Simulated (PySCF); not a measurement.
These compounds are isomers of formula C₃H₁₂N₂Si₃.

A. SMILES C=C[Si@@H](N=C)N([SiH3])[SiH3]
B. SMILES [H]/N=C\[C@H]1C[SiH2]N[SiH2][SiH2]1
C. `CN(C)[Si@@H](C#N)[SiH2][SiH3]`

Spectrum 1. $^{1}$H NMR (300 MHz, computed): δ 5.39 (m, 1H), 3.73 (m, 3H), 3.46 (m, 1H), 3.39 (m, 1H), 2.67 (s, 6H). $^{13}$C{$^{1}$H} NMR (computed): δ 125.9 (C), 42.7 (CH3).

Spectrum 2. $^{1}$H NMR (300 MHz, computed): δ 8.83 (m, 1H), 8.79 (m, 1H), 6.73 (m, 1H), 6.54 (m, 1H), 6.48 (m, 1H), 5.54 (d, 1H), 4.73 (s, 6H). $^{13}$C{$^{1}$H} NMR (computed): δ 172.8 (CH2), 147.1 (CH2), 138.0 (CH).

Spectrum 3. $^{1}$H NMR (300 MHz, computed): δ 10.22 (br s, 1H), 7.73 (d, 1H), 5.22 (m, 1H), 5.11 (m, 1H), 5.06 (m, 1H), 4.92 (m, 1H), 3.86 (m, 1H), 3.64 (m, 1H), 1.83 (m, 1H), 1.11 (m, 1H), 1.02 (m, 1H), -0.76 (br s, 1H). $^{13}$C{$^{1}$H} NMR (computed): δ 181.0 (CH), 33.2 (CH), 13.8 (CH2).

How the numbers were obtained: geometry: GFN2-xTB, PBE0/pcSseg-1 with gauge-including orbitals, in PySCF 2.14 (in vacuum, rapidly exchanging positions averaged, non-relativistic Hamiltonian, a single conformation).

Chemical shifts δ = σref − σ; $^{1}$H (σref 31.72) and $^{13}$C (σref 186.93) vs TMS, all at this level. Where no couplings were computed, multiplicities follow the n + 1 count of equivalent neighbours, and m marks all less simple cases (inequivalent or close neighbours, rings, F or P nearby). Shifts are as computed. Against solution values, carbons near 30 ppm lie about +3 ppm off and those near 130 ppm about +5 ppm. Of 1211 compounds with measured shifts, 218 miss one by over three times the rms of a fit or turn the order of signals round; such compounds aren't used in these exercises. OH and NH positions are gas-phase values without hydrogen bonding to other molecules.

Match each spectrum to its structure.

Results:

1–C, 2–A, 3–B.

- Spectrum 1 (C): 2 $^{13}$C signals; δC 125.9 is a nitrile carbon; δC 42.7 is a methyl carbon bonded to N.
- Spectrum 2 (A): 3 $^{13}$C signals; δC 147.1 is a terminal =CH2 carbon; δC 138.0 is an alkene CH.
- Spectrum 3 (B): 3 $^{13}$C signals; δH 10.22 is the hydrogen on an imine nitrogen; δH -0.76 is the hydrogen on a nitrogen bonded to 2 Si, in a 6-membered ring.

Time and hardware: 3 timed runs behind this (PBE0/pcSseg-1 NMR shielding; inputs of 20 atoms) took 44 s to 2.2 min of wall time each, on one thread of Intel Xeon Platinum 8488C or Intel Xeon at 2.5 GHz. The hosts were shared, so the times are rough.
